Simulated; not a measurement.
Program: an electronic-structure code. Geometries: PBE0-D4/def2-TZVP. ΔE: electronic, gas phase. CCSD(T)/CBS adds triple-zeta CCSD(T) − MP2 to the extrapolated MP2 energy (def2 sets, frozen cores). Functionals use def2-TZVPP. For Ge, Se outer-core shells are correlated without core-valence functions, which leaves a few kJ/mol of doubt a bond. Scalar relativity is left out up to krypton. Each species was taken in one conformer, which may not be the lowest.

`[SiH3][CH2][AlH][SiH3]` + `[GeH3][SeH]` → `[SiH3][Se][GeH3]` + `[AlH2][CH2][SiH3]`  (cleavage of the Si–Al bond)

| species | B2PLYP energy (Eh) |
| --- | --- |
| `[SiH3][CH2][AlH][SiH3]` | -864.55019 |
| `[GeH3][SeH]` | -4480.22225 |
| `[SiH3][Se][GeH3]` | -4770.82613 |
| `[AlH2][CH2][SiH3]` | -573.96979 |

Problem. Work out ΔE.

Solution. ΔE = (-4770.82613) + (-573.96979) − (-864.55019) − (-4480.22225) = -0.02348 Eh = -61.6 kJ/mol. CCSD(T)/CBS gives -64.6 kJ/mol.

Largest T1 diagnostic among the species: 0.012.

From PBE to PBE0 (25 % exact exchange), in def2-TZVPP and without D4, ΔE moves by −5.0 kJ/mol. The D4 term adds −5.4 kJ/mol with B3LYP and −2.6 kJ/mol with PBE0; it sums over pairs of atoms, weighted by their polarisabilities, and B3LYP, whose exchange is more repulsive, gets the larger term.

B3LYP here is the variant with VWN-RPA as its local correlation; programs differ in this.

Wall-clock times of runs on species here (6 to 13 atoms): PBE0-D4/def2-TZVPP single point (4 runs), 1.7 to 6 s each; PBE0-D4/def2-TZVP vibrational analysis (3 runs), 59 to 96 s each. They ran on 2 to 4 threads of various Arm Neoverse and Intel Xeon processors. The hosts were shared, so the times are rough. The program was a development build.
